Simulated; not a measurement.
Consider the redistribution: `C[CH2][In]([F])[SH]` + `C=C([SiH3])OC` → `C[O][In]([F])[SH]` + `C=C([SiH3])CC`.

Isolated molecules relaxed with PBE0-D4/def2-TZVP; ΔE leaves out vibrations. CCSD(T)/CBS is the MP2 limit (def2-TZVPP, def2-QZVPP) plus CCSD(T) − MP2 in def2-TZVPP, frozen cores. Functionals use def2-TZVPP. B3LYP here is the variant with VWN-RPA as its local correlation; programs differ in this. Elements past krypton have def2 core potentials. For In outer-core shells are correlated without core-valence functions, which leaves a few kJ/mol of doubt a bond. One conformer a species, not always the lowest.

`C[CH2][In]([F])[SH]`:

```xyz
11

C    -0.948    0.105    1.190
C    -0.904    0.450   -0.290
In    0.927   -0.075   -1.278
F     1.077    0.325   -3.190
S     2.951   -1.094   -0.568
H    -1.906    0.398    1.629
H    -0.165    0.616    1.754
H    -0.829   -0.967    1.365
H    -1.695   -0.055   -0.849
H    -1.034    1.521   -0.462
H     2.526   -1.224    0.700
```

`C=C([SiH3])OC`:

```xyz
13

C    -1.283   -0.532   -0.263
C     0.007   -0.301   -0.006
Si    1.257   -1.687    0.203
O     0.578    0.920    0.137
C    -0.262    2.043    0.000
H    -1.626   -1.554   -0.356
H    -2.023    0.249   -0.388
H     2.337   -1.560   -0.810
H     0.550   -2.980    0.027
H     1.870   -1.626    1.555
H     0.367    2.919    0.144
H    -1.057    2.033    0.754
H    -0.716    2.076   -0.996
```

`C[O][In]([F])[SH]`:

Cartesian coordinates in Å:
```
C -0.772 1.398 0.661
O -0.691 0.004 0.446
In 0.779 -0.799 -0.574
F 2.076 0.536 -1.148
S 1.087 -3.064 -1.101
H 0.121 1.945 0.339
H -1.633 1.809 0.121
H -0.918 1.587 1.730
H -0.049 -3.416 -0.473
```

`C=C([SiH3])CC`:

Cartesian coordinates in Å:
```
C 1.874 0.226 0.525
C 0.694 0.016 -0.059
Si 0.342 -1.666 -0.800
C -0.345 1.100 -0.144
C -1.639 0.753 0.583
H 2.126 1.191 0.962
H 2.634 -0.546 0.588
H -0.103 -1.520 -2.214
H 1.578 -2.489 -0.750
H -0.739 -2.383 -0.070
H 0.071 2.028 0.262
H -0.573 1.295 -1.199
H -1.452 0.561 1.642
H -2.358 1.572 0.508
H -2.110 -0.140 0.164
```

| level | ΔE (kJ/mol) | difference from CCSD(T)/CBS |
| --- | --- | --- |
| PBE-D4 | -32.9 | 15.4 |
| r2SCAN-D4 | -37.4 | 10.9 |
| PBE0-D4 | -35.6 | 12.7 |
| B3LYP-D4 | -38.9 | 9.4 |
| ωB97X-V | -43.0 | 5.3 |
| ωB97M-V | -40.3 | 8.0 |
| B2PLYP | -42.2 | 6.1 |
| PBE | -31.2 | 17.1 |
| r2SCAN | -36.9 | 11.4 |
| PBE0 | -34.1 | 14.2 |
| B3LYP | -36.1 | 12.2 |
| HF/def2-TZVPP | -51.9 | -3.6 |
| MP2/def2-TZVPP | -45.3 | 3.0 |
| SCS-MP2/def2-TZVPP | -48.1 | 0.2 |
| CCSD/def2-TZVPP | -45.5 | 2.8 |
| CCSD(T)/def2-TZVPP | -44.6 | 3.7 |
| HF/def2-QZVPP | -53.2 | -4.9 |
| MP2/def2-QZVPP | -47.8 | 0.5 |
| SCS-MP2/def2-QZVPP | -50.7 | -2.4 |
| HF/CBS(def2) | -53.4 | -5.1 |
| MP2/CBS(def2) | -48.9 | -0.6 |
| CCSD/CBS(def2) | -49.1 | -0.8 |
| CCSD(T)/CBS | -48.3 | 0 |

Largest T1 diagnostic among the species: 0.016.

In def2-TZVPP, CCSD(T) changes the Hartree–Fock value by +7.3 kJ/mol (the triples alone add +0.9 kJ/mol) and MP2 changes it by +6.6 kJ/mol.

CCSD(T)/CBS has its own doubt, a few kJ/mol and more with outer-core shells, so smaller differences from it don't rank the levels.

Wall times of runs on species here (9 to 15 atoms): PBE-D4/def2-TZVPP single point (4 runs), 2.1 to 5.5 s each; r2SCAN-D4/def2-TZVPP single point (4 runs), 3.4 to 10 s each; wB97X-V/def2-TZVPP single point (4 runs), 6 to 17 s each; wB97M-V/def2-TZVPP single point (4 runs), 8 to 25 s each; PBE0-D4/def2-TZVP relaxation (4 runs), 22 s to 4.1 min each; CCSD(T)/def2-TZVPP single point (4 runs), 2.1 to 9.9 min each. They ran on 4 threads of various Arm Neoverse and Intel Xeon processors (where recorded). Some hosts were shared with other jobs. The program was a development build.
